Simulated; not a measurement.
Isolated molecules relaxed with PBE0-D4/def2-TZVP; ΔE leaves out vibrations. CBS: MP2 limit from def2 TZ/QZ plus the TZ coupled-cluster correction, frozen cores. Functionals use def2-TZVPP. B3LYP here is the variant with VWN-RPA as its local correlation; programs differ in this. Scalar relativity is left out up to krypton. One conformer a species, not always the lowest.

Consider the redistribution: `B[CH](C)[ZnH]` + `BCO[SiH3]` → `[SiH3]O[CH2][ZnH]` + `BC(B)C`.

`B[CH](C)[ZnH]`:

Z-matrix (Å, degrees):
```
B
Zn 1 2.357
C 1 1.486 2 60.0
H 1 1.207 2 95.3 3 -121.7
H 1 1.204 2 108.8 3 115.6
H 2 1.543 1 153.0 3 179.4
C 3 1.514 1 125.3 2 108.8
H 3 1.097 1 118.0 2 -93.1
H 7 1.092 3 111.2 1 -20.9
H 7 1.095 3 114.1 1 -143.6
H 7 1.095 3 109.7 1 97.4
```

`BCO[SiH3]`:

Cartesian coordinates in Å:
```
B 0.602 1.832 0.956
C 0.563 0.466 0.231
O -0.729 -0.055 -0.013
Si -0.953 -1.497 -0.768
H 1.679 2.306 1.181
H -0.391 2.406 1.286
H 1.133 0.575 -0.711
H 1.173 -0.242 0.824
H -2.415 -1.715 -0.844
H -0.302 -2.600 -0.005
H -0.359 -1.476 -2.136
```

`[SiH3]O[CH2][ZnH]`:

Cartesian coordinates in Å:
```
Si 1.052 -0.398 -1.381
O 0.558 0.270 0.037
C -0.760 -0.010 0.532
Zn -0.970 0.971 2.224
H 2.438 0.072 -1.619
H 0.164 0.024 -2.502
H 1.018 -1.886 -1.306
H -0.887 -1.092 0.676
H -1.514 0.296 -0.206
H -1.099 1.754 3.546
```

`BC(B)C`:

```xyz
12

B    -1.237   -0.860    0.243
C    -0.160    0.243    0.090
B     0.798    0.091    1.298
C     0.457    0.450   -1.287
H    -1.427   -1.653   -0.636
H    -1.890   -0.932    1.243
H    -0.753    1.114    0.448
H     0.371    0.125    2.415
H     1.974   -0.064    1.127
H    -0.302    0.622   -2.054
H     1.146    1.298   -1.303
H     1.024   -0.434   -1.584
```

```csv
level,ΔE (kcal/mol)
PBE-D4,11.8
B3LYP-D4,10.7
HF/def2-TZVPP,9.0
MP2/def2-TZVPP,11.4
CCSD/def2-TZVPP,10.8
CCSD(T)/def2-TZVPP,11.4
HF/CBS(def2),8.9
CCSD/CBS(def2),10.3
```

(1) What does CCSD(T)/CBS give? (Estimate.)

Largest T1 diagnostic among the species: 0.014.

Answers

(1) The calculation gave: +11.0 kcal/mol. The listed levels differ from it by 0.8, -0.3, -2.0, 0.4, -0.2, 0.4, -2.1, -0.7 kcal/mol.

In def2-TZVPP, CCSD(T) changes the Hartree–Fock value by +2.4 kcal/mol (the triples alone add +0.6 kcal/mol) and MP2 by +2.4 kcal/mol.

Wall times of runs on species here (10 to 12 atoms): PBE-D4/def2-TZVPP single point (4 runs), 2.2 to 3.7 s each on 2 to 4 threads; PBE0-D4/def2-TZVPP single point (4 runs), 2.8 to 3.7 s each on 2 to 4 threads; B3LYP-D4/def2-TZVPP single point (4 runs), 4.2 to 6.5 s each on 2 to 4 threads; PBE0-D4/def2-TZVP relaxation (4 runs), 26 to 40 s each on 2 to 4 threads; PBE0-D4/def2-TZVP vibrational analysis (3 runs), 2.1 to 3.3 min each on 2 to 4 threads; CCSD(T)/def2-TZVPP single point (2 runs), 3.7 to 9.4 min each on 2 threads. They ran on various Arm Neoverse and Intel Xeon processors (where recorded). Some hosts were shared, so the times are rough. The program was a development build.
